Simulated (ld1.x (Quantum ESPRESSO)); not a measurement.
Po, ultrasoft: configuration errors across variants

| Quantity | Value |
| --- | --- |
| Element | polonium |
| Generator | ld1.x (Quantum ESPRESSO) 7.5 |
| Type | ultrasoft |
| Functional | PBEsol |
| Relativity | scalar-relativistic |
| Frozen core | [Xe] 4f14 5d10 |
| Valence charge | 6 |
| Reference configuration | 6s1.75 6p4.25 |
| Partial waves | 6s (bound): rcut 1.75, rcutus 2.10 bohr; 6s channel at 2 Ry: rcut 1.75, rcutus 2.10 bohr; 6p (bound): rcut 2.30, rcutus 2.55 bohr; 6p channel at 0.05 Ry: rcut 2.30, rcutus 2.55 bohr |
| Local potential | all-electron potential smoothed inside 2.50 bohr (lloc = -1) |
| Core correction | a·sin(br)/r model core, default radius (core density twice the valence density) |
| Augmentation charge | built from norm-conserving waves at rcut, not smoothed further |

All-electron excitation energies from the reference (eV): (1) 6s2 6p4 -2.841; (2) 6s2 6p3 6.406; (3) 6s2 6p2 23.456; (4) 6s1 6p5 8.651; (5) 6s2 6p0 83.642; (6) 6s1 6p4 18.597; (7) 6s2 6p4.3 -4.233.

The default core radius of the base comes out at 1.66 bohr.

1 further variants failed, have other tests or too few solved ones, and are left out.

A true bound ghost makes a file unfit for plane-wave use even where its test errors are small: the radial tests pick states by their node count and pass the ghost by.

Errors AE − PS in meV (a dash: test not solved or not reliable):

| change | (1) | (2) | (3) | (4) | (5) | (6) | (7) | bound ghosts |
| --- | --- | --- | --- | --- | --- | --- | --- | --- |
| base | -1.2 | -8.2 | -49 | -18 | -424 | -42 | -1.6 | none |
| local potential all-electron potential smoothed inside 1.98 bohr (lloc = -1) | -1.2 | -8.1 | -49 | -18 | -424 | -42 | -1.6 | d |
| core correction a·sin(br)/r model core inside 2.52 bohr | +0.1 | -13 | -72 | -5.5 | -484 | -22 | 0.0 | none |
| all radii but the core radius scaled by about 1.15 (s 2.42, p 2.94 bohr, rcut 2.02/2.66); local potential all-electron potential smoothed inside 2.88 bohr (lloc = -1) | – | – | – | – | – | – | – | not determined |
| wave 6s channel at 2 Ry: rcut 1.75, rcutus 2.10 bohr becomes 6s channel at 2.2 Ry: rcut 1.75, rcutus 2.10 bohr | -1.2 | -8.2 | -49 | -18 | -426 | -42 | -1.6 | none |

(1) Give the same row for: waves 6p (bound): rcut 1.88, rcutus 2.00 bohr; 6p channel at 0.05 Ry: rcut 1.88, rcutus 2.00 bohr.

Results:

(1) -0.9, -7.6, -49, -15, -445, -42, -1.4; bound ghosts: none.

Run times: 6 timed runs behind this needed 0.74 to 3.5 s of wall time each (median 1.7 s), on one thread (processor not recorded).
